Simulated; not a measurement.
Species: Sc4+. Configuration: [Ne] 3s2 3p5.

Method: scalar-relativistic Kohn-Sham, r2SCAN, spin-polarised, spherical densities, finite nucleus; open shells are filled with parallel spins first; meta-GGA in the generalised Kohn-Sham scheme; Fermi nuclear charge, rms radius 3.5459 fm; computed with a radial shooting solver on a logarithmic mesh with Libxc functionals.

Energy parts (hartree):
| part | energy |
|---|---|
| total | -759.91456 |
| kinetic | 765.83920 |
| electron-nucleus | -1771.36685 |
| Hartree | 283.17182 |
| exchange-correlation | -37.55873 |

Orbitals (lengths in bohr, moments of r in powers of bohr):
orbital  occ.  eigenvalue (hartree)  <1/r>      <r>      <r^4>
1s up       1             -164.3951  20.77  0.07306  0.0001331
1s down     1             -164.3756  20.77  0.07305  0.0001331
2s up       1             -19.75962  4.319   0.3421    0.03396
2s down     1             -19.75182  4.317   0.3421    0.03386
2p up       3             -16.51690  4.207   0.3068    0.02802
2p down     3             -16.49791  4.205   0.3069    0.02796
3s up       1              -3.98306  1.356    1.032      2.305
3s down     1              -3.90540  1.350    1.036      2.355
3p up       3              -3.12476  1.250    1.087      3.057
3p down     2              -3.04975  1.244    1.093      3.150

The highest occupied level is 3p down at -82.988 eV. The electron density at the nucleus is 7292 e/bohr^3 (large components only). The density falls to 0.001 e/bohr^3 at r = 2.58 bohr. For comparison, the ionisation energy in NIST's Atomic Spectra Database is 91.95 eV (semi-empirical). In exact Kohn-Sham theory the highest level is minus the ionisation energy, but local and semilocal functionals leave it too shallow, through self-interaction and a potential that decays too fast; potentials with the right tail come closer. Spin moment in Bohr magnetons: 1. Summed over all electrons, <r^2> = 10.32 bohr^2, which gives a Langevin (diamagnetic) susceptibility term of -8.18 x 10^-6 cm^3/mol. The spin density at the nucleus is 0.2310 e/bohr^3 (1s -0.5092, 2s 0.3843, 3s 0.3559).

The run behind this took 0.09 s of wall time on one thread (processor not recorded).
